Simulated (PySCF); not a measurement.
H4Cl2Ga2, charge -1, doublet, at a GFN2-xTB geometry of the parent state (such geometries of metal compounds can be far from the true shape) (a state made from the parent by changing its charge; the spin is typed, not shown lowest) (in this run its highest filled SCF level lies above zero, so its values depend strongly on the basis, on diffuse functions most of all); B3LYP/STO-3G (PySCF).

The PySCF input:
```python
from pyscf import gto, scf, dft

mol = gto.Mole()
mol.atom = '''
    Ga    1.628237   -0.000363   -0.006191
    Ga   -1.628237    0.000363    0.006191
    Cl    0.000328    1.601139   -0.007613
    H     2.365932    0.005961    1.355744
    H     2.355551   -0.007014   -1.373697
    Cl   -0.000328   -1.601139    0.007613
    H    -2.355551    0.007014    1.373697
    H    -2.365932   -0.005961   -1.355744
'''
mol.basis = 'sto-3g'
mol.charge = -1
mol.spin = 1
mol.verbose = 4
mol.build()

mf = dft.UKS(mol)
mf.xc = 'b3lyp'
mf.kernel()
```

Q: Predict the main parts of the log of this PySCF run.

A: 
```
PySCF version 2.14.0

[INPUT] verbose = 4
[INPUT] num. atoms = 8
[INPUT] num. electrons = 101
[INPUT] charge = -1
[INPUT] spin (= nelec alpha-beta = 2S) = 1
[INPUT] symmetry False subgroup None
[INPUT] Mole.unit = angstrom
[INPUT] Symbol           X                Y                Z      unit          X                Y                Z       unit  Magmom
[INPUT]  1 Ga     1.628237000000  -0.000363000000  -0.006191000000 AA    3.076921995883  -0.000685970583  -0.011699294437 Bohr   0.0
[INPUT]  2 Ga    -1.628237000000   0.000363000000   0.006191000000 AA   -3.076921995883   0.000685970583   0.011699294437 Bohr   0.0
[INPUT]  3 Cl     0.000328000000   1.601139000000  -0.007613000000 AA    0.000619830169   3.025714197360  -0.014386484986 Bohr   0.0
[INPUT]  4 H      2.365932000000   0.005961000000   1.355744000000 AA    4.470963509344   0.011264657429   2.561984855022 Bohr   0.0
[INPUT]  5 H      2.355551000000  -0.007014000000  -1.373697000000 AA    4.451346262445  -0.013254539038  -2.595911108137 Bohr   0.0
[INPUT]  6 Cl    -0.000328000000  -1.601139000000   0.007613000000 AA   -0.000619830169  -3.025714197360   0.014386484986 Bohr   0.0
[INPUT]  7 H     -2.355551000000   0.007014000000   1.373697000000 AA   -4.451346262445   0.013254539038   2.595911108137 Bohr   0.0
[INPUT]  8 H     -2.365932000000  -0.005961000000  -1.355744000000 AA   -4.470963509344  -0.011264657429  -2.561984855022 Bohr   0.0

nuclear repulsion = 773.893584202541
number of shells = 30
number of NR pGTOs = 174
number of NR cGTOs = 58
basis = sto-3g
ecp = {}

******** <class 'pyscf.dft.uks.UKS'> ********
method = UKS
initial guess = minao
damping factor = 0
level_shift factor = 0
DIIS = <class 'pyscf.scf.diis.CDIIS'>
diis_start_cycle = 1
diis_space = 8
diis_damp = 0
SCF conv_tol = 1e-09
SCF conv_tol_grad = None
SCF max_cycles = 50
direct_scf = True
direct_scf_tol = 1e-13
number electrons alpha = 51  beta = 50
XC library pyscf.dft.libxc version 7.1.2
    S. Lehtola, C. Steigemann, M. J. T. Oliveira, and M. A. L. Marques,  SoftwareX 7, 1–5 (2018)
XC functionals = b3lyp
    P. J. Stephens, F. J. Devlin, C. F. Chabalowski, and M. J. Frisch,  J. Phys. Chem. 98, 11623 (1994)
radial grids:
    Treutler-Ahlrichs [JCP 102, 346 (1995); DOI:10.1063/1.469408] (M4) radial grids

becke partition: Becke, JCP 88, 2547 (1988); DOI:10.1063/1.454033
pruning grids: <function nwchem_prune>
grids dens level: 3
symmetrized grids: False
atomic radii adjust function: <function treutler_atomic_radii_adjust>
small_rho_cutoff = 0
Set gradient conv threshold to 3.16228e-05
tot grids = 118800
init E= -4712.54933008419

cycle= 1 E= -4716.86968732752  delta_E= -4.32  |g|= 0.436  |ddm|= 2.75
cycle= 2 E= -4690.19024894775  delta_E= 26.7  |g|= 6.33  |ddm|= 9.25
cycle= 3 E= -4713.832988881  delta_E= -23.6  |g|= 2.72  |ddm|= 6.57
cycle= 4 E= -4714.87518208402  delta_E= -1.04  |g|= 2.16  |ddm|= 0.766
cycle= 5 E= -4716.07233986347  delta_E= -1.2  |g|= 1.37  |ddm|= 1.09
cycle= 6 E= -4717.13678448109  delta_E= -1.06  |g|= 0.109  |ddm|= 3.38
cycle= 7 E= -4717.15145371322  delta_E= -0.0147  |g|= 0.0312  |ddm|= 0.333
cycle= 8 E= -4717.15541726058  delta_E= -0.00396  |g|= 0.0171  |ddm|= 0.219
cycle= 9 E= -4717.15884511223  delta_E= -0.00343  |g|= 0.0292  |ddm|= 0.285
cycle= 10 E= -4717.16068240303  delta_E= -0.00184  |g|= 0.0431  |ddm|= 0.347
cycle= 11 E= -4717.15969752538  delta_E= 0.000985  |g|= 0.0344  |ddm|= 0.276
cycle= 12 E= -4717.16108663162  delta_E= -0.00139  |g|= 0.0259  |ddm|= 0.123
cycle= 13 E= -4717.16213399714  delta_E= -0.00105  |g|= 0.0114  |ddm|= 0.116
cycle= 14 E= -4717.16243334481  delta_E= -0.000299  |g|= 0.00249  |ddm|= 0.134
cycle= 15 E= -4717.16244521823  delta_E= -1.19e-05  |g|= 0.000356  |ddm|= 0.0201
cycle= 16 E= -4717.16244527941  delta_E= -6.12e-08  |g|= 0.000208  |ddm|= 0.000703
cycle= 17 E= -4717.16244533037  delta_E= -5.1e-08  |g|= 2.12e-05  |ddm|= 0.000963
cycle= 18 E= -4717.16244533091  delta_E= -5.41e-10  |g|= 5.82e-06  |ddm|= 9.64e-05
Extra cycle  E= -4717.16244533093  delta_E= -1.91e-11  |g|= 9.59e-06  |ddm|= 5.41e-05
converged SCF energy = -4717.16244533093  <S^2> = 0.83403491  2S+1 = 2.0823399
```
